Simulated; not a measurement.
Values are calculated unless marked as measured or tabulated.
Q: These are the eigenvalues of the occupied orbitals of an atom or ion with whole-number occupations (eV). Code: a radial shooting solver on a logarithmic mesh with Libxc functionals. Model: scalar-relativistic Kohn-Sham, PBE, spin-polarised, spherical densities, point nucleus.

| orbital | eigenvalue |
|---|---|
| 1s up | -226074.1 |
| 1s down | -226074.1 |
| 2s up | -47429.47 |
| 2s down | -47429.47 |
| 2p up | -33528.51 |
| 2p down | -33528.50 |
| 3s up | -12878.38 |
| 3s down | -12878.37 |
| 3p up | -9210.946 |
| 3p down | -9210.938 |
| 3d up | -7344.636 |
| 3d down | -7344.629 |
| 4s up | -3799.612 |
| 4s down | -3799.601 |
| 4p up | -2621.631 |
| 4p down | -2621.620 |
| 4d up | -1913.627 |
| 4d down | -1913.615 |
| 4f up | -1286.726 |
| 4f down | -1286.715 |
| 5s up | -1059.327 |
| 5s down | -1059.306 |
| 5p up | -663.4273 |
| 5p down | -663.4084 |
| 5d up | -399.9154 |
| 5d down | -399.8922 |
| 6s up | -235.1327 |
| 6s down | -235.0804 |
| 5f up | -163.1827 |
| 5f down | -163.1516 |
| 6p up | -120.3954 |
| 6p down | -120.3488 |
| 6d up | -44.6128 |
| 6d down | -44.4813 |
| 7s up | -37.2269 |
| 7s down | -36.8283 |
| 7p up | -14.9615 |
| 7p down | -14.3513 |

Which element is it, and in what charge state? The configuration may be excited.

A: Z = 118, oganesson, charge +1: Og+ in [Rn] 5f14 6d10 7s2 7p(up 3, down 2). The list shows which subshells hold electrons but not how many an open one holds; the 1s level, -8308.1 hartree, gives Z - s = 128.9 by -(Z - s)^2/2, which with screening and relativity narrows Z to a few neighbours, and the depths of the outer levels then fix element, charge and occupations together.

The run behind this took 0.52 s of wall time on one thread (processor not recorded).
